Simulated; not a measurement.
Calculated with an electronic-structure code (gas phase, PBE0-D4/def2-TZVP geometries, no zero-point term in ΔE). CCSD(T)/CBS is the MP2 limit (def2-TZVPP, def2-QZVPP) plus CCSD(T) − MP2 in def2-TZVPP, frozen cores. This one scheme is used for every species. DFT in def2-TZVPP. B3LYP here is the variant with VWN-RPA as its local correlation; programs differ in this. Each species was taken in one conformer, which may not be the lowest.

`C[SiH](O)N[SiH2]O` → `C[SiH](N)O` + `O[SiH]`  (silylene formation by 1,1-elimination)

| level | ΔE (kJ/mol) |
| --- | --- |
| B3LYP-D4 | 258.5 |
| r2SCAN | 276.1 |
| CCSD(T)/def2-TZVPP | 261.1 |
| SCS-MP2/def2-QZVPP | 271.2 |

(1) What does CCSD(T)/CBS give? (Estimate.)

Largest T1 diagnostic among the species: 0.016.

Answers

(1) Computed: +265.1 kJ/mol. The listed levels differ from it by -6.6, 11.0, -4.0, 6.1 kJ/mol.

The D4 term adds +19.2 kJ/mol with B3LYP and +10.7 kJ/mol with PBE0; it sums over pairs of atoms, weighted by their polarisabilities, and B3LYP, whose exchange is more repulsive, gets the larger term. From PBE to PBE0 (25 % exact exchange), in def2-TZVPP and without D4, ΔE moves by +18.3 kJ/mol.

CCSD(T)/CBS has its own doubt, a few kJ/mol and more with outer-core shells, so smaller differences from it don't rank the levels.

Wall times of runs on species here (4 to 15 atoms): B3LYP-D4/def2-TZVPP single point (3 runs), 0.4 to 6 s each on 2 to 4 threads, plus one NVIDIA H100 GPU for one of the runs; PBE0-D4/def2-TZVP vibrational analysis (2 runs), 6 s to 2.5 min each on 2 to 4 threads. They ran on AMD EPYC 7R13 or Arm Neoverse V2 (where recorded). Some hosts and some GPUs were shared, and the program was a development build.
